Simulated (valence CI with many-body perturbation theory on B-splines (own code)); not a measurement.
The numbers below are computed, except where a source is named.
Sensitivity of CI+MBPT for Db91+

Method: relativistic CI+MBPT: four valence electrons over a frozen Dirac-Fock core [Ne], radial functions for each j: 6 s, 6 p, 5 d, 3 f, 1 g, with the one-electron correlation potential Σ1, the two-electron term Σ2, the three-electron term Σ3, Breit, model QED; selected CI, second order for the rest, scaled by the run's own slope (own B-spline code, finite nucleus).

The last digits are not significant, and no measured levels were compared; by estimate large intervals hold to a few tenths of a per cent, small ones and those within an open d or f shell to about a per cent.

The reference run has the lowest level (3s^2 3p1/2^2) J=0 and an ionisation energy of 16167.4 eV. Its largest variational space holds 9999 state functions.

Levels are named by their leading jj configuration (3d3/2^4 stands for four electrons in 3d with j = 3/2), which in mixed levels can hold well under half, so a name can repeat and another be missing.

Changed runs:
A. scale of Σ1 1 → 0.8
B. scale of Σ1 1 → 0 (bad on purpose)
C. shift of the energy in Σ1 (hartree) 0 → -75.208

Excitation energies of the reference run in eV, and shifts in cm⁻¹:

| Level | Reference | A | B | C |
| --- | --- | --- | --- | --- |
| (3s^2 3p1/2 3p3/2) J=1 | 2072.5 | -928 | -4640 | -301 |
| (3s^2 3p1/2 3p3/2) J=2 | 2085.0 | -927 | -4632 | -300 |
| (3s 3p1/2^2 3p3/2) J=2 | 2379.2 | -234 | -1170 | -121 |
| (3s 3p1/2^2 3p3/2) J=1 | 2411.5 | -252 | -1261 | -152 |
| (3s^2 3p1/2 3d3/2) J=2 | 2416.1 | -294 | -1470 | -224 |
| (3s^2 3p1/2 3d3/2) J=1 | 2502.0 | -279 | -1394 | -194 |
| (3s 3p1/2^2 3d3/2) J=1 | 2731.0 | +401 | +2004 | -44 |
| (3s 3p1/2^2 3d3/2) J=2 | 2743.7 | +400 | +2000 | -44 |
| (3s^2 3p1/2 3d5/2) J=2 | 2854.3 | -908 | -4541 | -340 |
| (3s^2 3p1/2 3d5/2) J=3 | 2858.7 | -912 | -4561 | -341 |
| (3s 3p1/2^2 3d5/2) J=3 | 3162.2 | -212 | -1061 | -156 |
| (3s 3p1/2^2 3d5/2) J=2 | 3185.9 | -212 | -1058 | -156 |
| Ionisation energy (eV) | 16167.4 | -0.32 | -1.6 | -0.11 |

Cost: 3 timed runs behind this needed 12 s of wall time each, on one thread of Arm Neoverse V1. The hosts were shared with other jobs.
